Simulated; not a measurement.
The gradient vanishes at this geometry of TiFCl3.

```xyz
5

Ti     0.0000    -0.0787     0.0000
Cl     2.2500    -0.1134     0.0000
Cl     0.0000     2.1746     0.0000
Cl    -2.2500    -0.1134     0.0000
F      0.0000    -1.8692     0.0000
```
Charge 0, spin multiplicity 1.

Problem. Minimum or saddle, according to PBE/def2-TZVP, restricted as run?

Solution. First-order saddle, 143i cm⁻¹. Modes (cm⁻¹): 143i, 75, 163, 171, 249, 314 (the lowest ones). The lowest imaginary mode moves mainly F5. Stepping along it and relaxing lowers the energy by 53.0 kcal/mol: the bonds are kept, in a shape that is tetrahedral (that point against this one: Cl–Ti 2.19 against 2.25 Å; sorted bond angles differing by up to 71°), and the point group is then C3v (minimum).
